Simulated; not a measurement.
Consider the ligand exchange at a B–Br bond: `BBr` + `C=CCN` → `BNCC=C` + HBr.

Program: an electronic-structure code. Geometries: PBE0-D4/def2-TZVP. ΔE: electronic, gas phase. CCSD(T)/CBS adds triple-zeta CCSD(T) − MP2 to the extrapolated MP2 energy (def2 sets, frozen cores). For Br outer-core shells are correlated without core-valence functions, which leaves a few kJ/mol of doubt a bond. Scalar relativity is left out up to krypton. One conformer a species, not always the lowest.

```csv
species,CCSD(T)/def2-TZVPP energy (Eh)
`BBr`,-2598.70233
`C=CCN`,-172.94839
`BNCC=C`,-198.37125
HBr,-2573.30857
```

(1) Work out ΔE.

(2) What do rigid-rotor, harmonic-oscillator terms from PBE0-D4/def2-TZVP frequencies (298.15 K, 1 bar) make of the CCSD(T)/CBS value? (Best estimate.)

Largest T1 diagnostic among the species: 0.012.

## Answers

(1) ΔE = (-198.37125) + (-2573.30857) − (-2598.70233) − (-172.94839) = -0.02910 Eh = -76.4 kJ/mol. CCSD(T)/CBS gives -74.1 kJ/mol.

(2) The calculation gave: ΔZPE = -4.8 kJ/mol, ΔH = -78.4 kJ/mol, ΔS = -24 J/(mol·K), ΔG = -71.4 kJ/mol.

At CCSD(T), def2-SVP lies −18.9 kJ/mol from the extrapolated value and def2-TZVPP −2.3 kJ/mol. Leaving LDA and LC-ωPBE aside and taking each functional with its dispersion term where it has one, the values, not all of them listed here, spread over 11.4 kJ/mol, from CAM-B3LYP-D4 to PBE-QIDH. LDA lies −17.3 kJ/mol from PBE without D4.

Wall-clock times of runs on species here (2 to 13 atoms): LC-wPBE/def2-TZVPP single point (2 runs), 0.55 to 2.5 s each; CCSD(T)/def2-SVP single point (4 runs), 0.45 to 6 s each; PBE0-D4/def2-TZVP relaxation (4 runs), 2.5 to 20 s each; PBE0-D4/def2-TZVP vibrational analysis (4 runs), 3.5 s to 2.8 min each. They ran on 2 to 4 threads of AMD EPYC 7R13 or Arm Neoverse V1 (where recorded). Some hosts were shared with other jobs. The program was a development build.
